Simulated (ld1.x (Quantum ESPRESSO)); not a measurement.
Scattering properties, ultrasoft potential for protactinium

ld1.x (Quantum ESPRESSO) 7.5 input, shortened:

```
&input
   title='Pa', zed=91., rel=1, dft='PZ', iswitch=3,
   config='[Rn] 5f2 6d1 7s2 7p0'
 /
 &inputp
   pseudotype=3, tm=.true., lloc=-1, rcloc=3.55,
   nlcc=.true., rcore=1.65,
   which_augfun='PSQ', rmatch_augfun=1.45
 /
8
6S  1  0   2.00   0.00  2.00  2.25  0.0
7S  2  0   2.00   0.00  2.00  2.25  0.0
6P  2  1   6.00   0.00  3.20  3.55  0.0
7P  3  1   0.00   0.00  3.20  3.55  0.0
6D  3  2   1.00   0.00  2.95  3.15  0.0
6D  3  2   0.00   3.00  2.95  3.15  0.0
5F  4  3   2.00   0.00  1.65  1.80  0.0
5F  4  3   0.00   0.55  1.65  1.80  0.0
 &test
   configts(1)='5f2 6s2 6p6 6d1 7s2 7p0'
 /
```

The phase is arctan(r·u′/u) with u = r·R(r), unwrapped; energies in Ry, scanned from -5 to 5 Ry. A pole is an energy at which the radial function vanishes at the test radius. The pseudo phase is shifted by a multiple of π to meet the all-electron one at the reference energy, and phase errors are pseudo minus all-electron; the curves can meet again beyond the range given. Levels narrower than the energy grid can be missing from the lists of poles. n/a: not evaluated, since a narrow level or a reset projector energy made the automatic matching unsafe.

```csv
channel,radius (bohr),reference energy (Ry),"poles, all-electron","poles, pseudo",unbroken range about the reference energy with phases within 0.05 rad,phase error 1 Ry above the reference energy (rad)
s,3.84,-0.32,0.75,"0.74, 4.68",n/a,n/a
p,3.84,-0.09,"-1.61, 1.83","-1.61, 1.25",below 0.3,-0.087
d,3.84,-0.18,"0.22, 3.59","0.22, 3.59",the whole range,+0.003
f,3.84,-0.18,"-0.14, 2.29","-0.14, 2.32",below 3.4,+0.000
```

Phases in the p channel:

| E (Ry) | all-electron | pseudo |
| --- | --- | --- |
| -5.00 | 1.448 | 1.447 |
| -4.74 | 1.444 | 1.443 |
| -4.48 | 1.440 | 1.439 |
| -4.22 | 1.435 | 1.434 |
| -3.96 | 1.430 | 1.429 |
| -3.70 | 1.424 | 1.422 |
| -3.44 | 1.417 | 1.415 |
| -3.18 | 1.410 | 1.407 |
| -2.92 | 1.400 | 1.397 |
| -2.66 | 1.388 | 1.385 |
| -2.40 | 1.372 | 1.369 |
| -2.14 | 1.345 | 1.342 |
| -1.88 | 1.275 | 1.270 |
| -1.62 | -1.545 | -1.546 |
| -1.36 | -1.752 | -1.755 |
| -1.10 | -1.804 | -1.808 |
| -0.84 | -1.855 | -1.858 |
| -0.58 | -1.922 | -1.925 |
| -0.32 | -2.035 | -2.037 |
| -0.06 | -2.273 | -2.273 |
| 0.20 | -2.925 | -2.954 |
| 0.46 | -3.915 | -4.003 |
| 0.72 | -4.342 | -4.427 |
| 0.98 | -4.513 | -4.603 |
| 1.24 | -4.603 | -4.711 |
| 1.50 | -4.661 | -4.805 |
| 1.76 | -4.703 | -4.923 |
| 2.02 | -4.738 | -5.149 |
| 2.28 | -4.770 | -5.879 |
| 2.54 | -4.803 | -7.086 |
| 2.80 | -4.840 | -7.466 |
| 3.06 | -4.889 | -7.604 |
| 3.32 | -4.961 | -7.675 |
| 3.58 | -5.094 | -7.719 |
| 3.84 | -5.428 | -7.750 |
| 4.10 | -6.465 | -7.773 |
| 4.36 | -7.289 | -7.791 |
| 4.62 | -7.543 | -7.806 |
| 4.88 | -7.651 | -7.818 |

Cost: the calculation behind this took 3.7 s of wall time on one thread (processor not recorded).
